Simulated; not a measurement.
Reactions of CH7B2N, SMILES `BCBN`.

Program: an electronic-structure code. Geometries: PBE0-D4/def2-TZVP. ΔE: electronic, gas phase. CCSD(T)/CBS adds triple-zeta CCSD(T) − MP2 to the extrapolated MP2 energy (def2 sets, frozen cores). This one scheme is used for every species. Double bonds are as drawn, so ΔE can hold a change between cis and trans. DFT in def2-TZVPP. B3LYP here is the variant with VWN-RPA as its local correlation; programs differ in this. For Br, Ge, Se outer-core shells are correlated without core-valence functions, which leaves a few kJ/mol of doubt a bond. Scalar relativity is left out up to krypton. Each species was taken in one conformer, which may not be the lowest.

```
                                                   reaction  CCSD(T)/CBS(def2) (kcal/mol)
          `BCBN` + `C=C([SiH3])S` → `BSC(=C)[SiH3]` + `CBN`                             ?
                            `BCBN` + `BBr` → `NBBr` + `BCB`                           0.5
                  `BCBN` + `C/C=C\F` → `C/C(BN)=C\F` + `BC`                          -3.2
                            `BCBN` + `OCO` → `BCOCO` + `BN`                          24.5
                            `BCBN` + `FBS` → `NBBF` + `BCS`                             ?
`BCBN` + `O[SiH2][Se][SiH3]` → `NB[Se][SiH3]` + `BC[SiH2]O`                           2.9
`BCBN` + `[GeH3][S][GeH3]` → `NB[S][GeH3]` + `B[CH2][GeH3]`                             ?
                            `BCBN` + CH₃NH₂ → `CNBN` + `BC`                         -19.1
                `BCBN` + `C=C(Cl)CC` → `BCBCC` + `C=C(N)Cl`                          38.8
               `BCBN` + `[OH][GeH3]` → `B[O][GeH3]` + `CBN`                         -31.1
```

**Question.** Fill in the missing values. (Estimate.)

**Answer.** Computed: `BCBN` + `C=C([SiH3])S` → `BSC(=C)[SiH3]` + `CBN`: -22.1 kcal/mol; `BCBN` + `FBS` → `NBBF` + `BCS`: +44.3 kcal/mol; `BCBN` + `[GeH3][S][GeH3]` → `NB[S][GeH3]` + `B[CH2][GeH3]`: -2.2 kcal/mol.

Largest T1 diagnostic: 0.015, for `NBBF`.

Wall times of runs on species here (4 to 15 atoms): PBE0-D4/def2-TZVPP single point (29 runs), 0.4 to 4.2 s each; PBE0-D4/def2-TZVP relaxation (28 runs), 2.2 to 85 s each; CCSD(T)/def2-TZVPP single point (29 runs), 2.1 s to 13 min each; PBE0-D4/def2-TZVP vibrational analysis (21 runs), 9 s to 2.9 min each. They ran on 2 to 4 threads of various AMD EPYC, Arm Neoverse and Intel Xeon processors (where recorded). Some hosts were shared, and the program was a development build.
